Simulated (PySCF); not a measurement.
A computed series [MF3(H2O)]−

Computed with PySCF 2.14.0, PBE0, def2-SVP on the ligands, density fitting, scalar-relativistic core potentials, no spin-orbit coupling, vacuum. Each member is relaxed from one template within its symmetry. Distances are means of the shortest metal–ligand contacts, charges and spins Mulliken's; removal energies are rigid, with the ligand's formal charge and no counterpoise, so too large; for an anion taken off a cation in vacuum most of it is the attraction of opposite charges, and multiply charged cations can part far more cheaply with an electron moved from ligand to metal. lcecp potentials hold a fixed number of 4f electrons in the core, out of states, spins and gaps.

```json
{"metal": "Ce", "basis on the metal": "lcecp-0-SVP with ECP48", "point group": "C1", "M–F (Å)": "2.320", "M–H2O (Å)": "2.583", "charge on M (e)": "0.77", "removal of one F (eV)": "5.09", "strongest infrared band, degenerate modes summed (cm⁻¹)": "2760", "unstable modes (below −25 cm⁻¹)": "0"}
{"metal": "Gd", "basis on the metal": "lcecp-0-SVP with ECP54", "point group": "C1", "M–F (Å)": "2.243", "M–H2O (Å)": "2.481", "charge on M (e)": "0.74", "removal of one F (eV)": "5.30", "strongest infrared band, degenerate modes summed (cm⁻¹)": "2776", "unstable modes (below −25 cm⁻¹)": "0"}
{"metal": "Tm", "basis on the metal": "lcecp-0-SVP with ECP59", "point group": "C1", "M–F (Å)": "2.196", "M–H2O (Å)": "2.419", "charge on M (e)": "0.71", "removal of one F (eV)": "5.46", "strongest infrared band, degenerate modes summed (cm⁻¹)": "2821", "unstable modes (below −25 cm⁻¹)": "0"}
{"metal": "Hg", "basis on the metal": "def2-SVP with ECP60", "point group": "Cs", "M–F (Å)": "2.093", "M–H2O (Å)": "2.642", "charge on M (e)": "0.69", "removal of one F (eV)": "5.19", "strongest infrared band, degenerate modes summed (cm⁻¹)": "3567", "unstable modes (below −25 cm⁻¹)": "0"}
{"metal": "Ra", "basis on the metal": "CRENBL with ECP78", "point group": "C1", "M–F (Å)": "2.455", "M–H2O (Å)": "2.704", "charge on M (e)": "0.87", "removal of one F (eV)": "4.78", "strongest infrared band, degenerate modes summed (cm⁻¹)": "–", "unstable modes (below −25 cm⁻¹)": "not given"}
```

What does the calculation give for Sm, lcecp-0-SVP with ECP52?

point group: C1, M–F (Å): 2.267, M–H2O (Å): 2.511, charge on M (e): 0.74, removal of one F (eV): 5.17, strongest infrared band, degenerate modes summed (cm⁻¹): 2764, unstable modes (below −25 cm⁻¹): 0.
```xyz
7

Sm    0.1359    0.1381    0.2062
F     1.5274    1.0591    1.6746
F    -2.1684   -0.1300    0.6372
F     0.9329   -1.3334   -1.2490
O    -1.8123    1.2442   -1.3456
H    -2.1886    0.6955   -0.5628
H    -1.8887    0.6526   -2.1012
```

From Ce to Tm the M–F distance shrinks by 0.12 Å, the lanthanide contraction, and the energy to remove one F rises by 0.37 eV.

Moved off a saddle point of the template and relaxed again: Ce, Sm, Gd, Tm, Ra. One start shape was tried for each, so a minimum needn't be the lowest isomer. Oxidation states forced by the potential, rare, strongly oxidising or of another configuration in reality: [CeF3(H2O)]−, [GdF3(H2O)]−.

Run times: 23 timed runs behind this (inputs of 7 atoms) took 1.1 s to 3 min of wall time each (median 20 s), on 2 threads of various Arm Neoverse and Intel Xeon processors. The hosts were shared with other jobs.
